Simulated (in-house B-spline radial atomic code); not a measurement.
## Db2+: [Rn] 5f14 6d2 7s1

Method: Dirac-Kohn-Sham wB97X, spherical fractional occupations, Fermi nucleus of rms radius 5.95995 fm. Calculated with a B-spline radial code for spherical atoms.

Z_r = [3n² - l(l+1)]/(2<r>); Z_e = n√(-2ε); the last column is Slater's effective charge. Values are occupation-weighted means over j. An effective charge above Z reflects the relativistic contraction of the inner shells.

```json
{"shell": "1s", "electrons": "2", "ε (eV)": "-161250", "<r> (bohr)": "0.01106", "Z_r": "135.60", "Z_e": "108.87", "Slater": "104.70"}
{"shell": "2s", "electrons": "2", "ε (eV)": "-31824", "<r> (bohr)": "0.04547", "Z_r": "131.96", "Z_e": "96.73", "Slater": "100.85"}
{"shell": "2p", "electrons": "6", "ε (eV)": "-25840", "<r> (bohr)": "0.04404", "Z_r": "113.52", "Z_e": "87.16", "Slater": "100.85"}
{"shell": "3s", "electrons": "2", "ε (eV)": "-8392.7", "<r> (bohr)": "0.1195", "Z_r": "113.00", "Z_e": "74.51", "Slater": "93.75"}
{"shell": "3p", "electrons": "6", "ε (eV)": "-6745.6", "<r> (bohr)": "0.1256", "Z_r": "99.53", "Z_e": "66.80", "Slater": "93.75"}
{"shell": "3d", "electrons": "10", "ε (eV)": "-5252.7", "<r> (bohr)": "0.1173", "Z_r": "89.51", "Z_e": "58.95", "Slater": "83.85"}
{"shell": "4s", "electrons": "2", "ε (eV)": "-2324.4", "<r> (bohr)": "0.257", "Z_r": "93.40", "Z_e": "52.28", "Slater": "77.25"}
{"shell": "4p", "electrons": "6", "ε (eV)": "-1779", "<r> (bohr)": "0.2801", "Z_r": "82.12", "Z_e": "45.74", "Slater": "77.25"}
{"shell": "4d", "electrons": "10", "ε (eV)": "-1229.9", "<r> (bohr)": "0.2928", "Z_r": "71.73", "Z_e": "38.03", "Slater": "65.85"}
{"shell": "4f", "electrons": "14", "ε (eV)": "-746.57", "<r> (bohr)": "0.281", "Z_r": "64.06", "Z_e": "29.63", "Slater": "54.45"}
{"shell": "5s", "electrons": "2", "ε (eV)": "-576.33", "<r> (bohr)": "0.5169", "Z_r": "72.55", "Z_e": "32.54", "Slater": "47.35"}
{"shell": "5p", "electrons": "6", "ε (eV)": "-395.62", "<r> (bohr)": "0.5846", "Z_r": "62.43", "Z_e": "26.96", "Slater": "47.35"}
{"shell": "5d", "electrons": "10", "ε (eV)": "-206.37", "<r> (bohr)": "0.6771", "Z_r": "50.95", "Z_e": "19.47", "Slater": "33.85"}
{"shell": "6s", "electrons": "2", "ε (eV)": "-107.44", "<r> (bohr)": "1.115", "Z_r": "48.43", "Z_e": "16.86", "Slater": "15.35"}
{"shell": "6p", "electrons": "6", "ε (eV)": "-62.183", "<r> (bohr)": "1.39", "Z_r": "38.13", "Z_e": "12.83", "Slater": "15.35"}
{"shell": "5f", "electrons": "14", "ε (eV)": "-46.439", "<r> (bohr)": "0.8977", "Z_r": "35.09", "Z_e": "9.24", "Slater": "22.45"}
{"shell": "7s", "electrons": "1", "ε (eV)": "-20.662", "<r> (bohr)": "2.805", "Z_r": "26.21", "Z_e": "8.63", "Slater": "4.50"}
{"shell": "6d", "electrons": "2", "ε (eV)": "-16.466", "<r> (bohr)": "2.228", "Z_r": "22.89", "Z_e": "6.60", "Slater": "4.65"}
```

The least bound orbital is 6d5/2 at -15.96 eV, while the most diffuse is 7s1/2 (<r> = 2.805 bohr against 2.282 bohr): energy order and size order differ.

Spin-orbit splittings of the orbital energies (j = l + 1/2 above j = l - 1/2 when positive): 2p 7572 eV, 3p 1806 eV, 3d 332.1 eV, 4p 501.7 eV, 4d 86.27 eV, 4f 24.6 eV, 5p 135.3 eV, 5d 19.81 eV, 6p 23.52 eV, 5f 3.389 eV, 6d 1.261 eV.

For the 1s electron the small component carries 17.5 % of the norm, the zero-frequency Breit interaction raises the level by 823.3 eV, self-energy by 617 eV, and vacuum polarisation lowers it by 191.3 eV.

The density falls to 0.001 bohr⁻³ at 4.18 bohr; Σ<r²> = 61.055 bohr² gives, by the non-relativistic formula and without the paramagnetism of open shells, a Langevin diamagnetic susceptibility of -48.36×10⁻⁶ cm³/mol.

Caution: exact exchange at fractional occupations of open shells leaves self-interaction of up to several eV.

The calculation behind this took 20 s on one thread (processor not recorded).
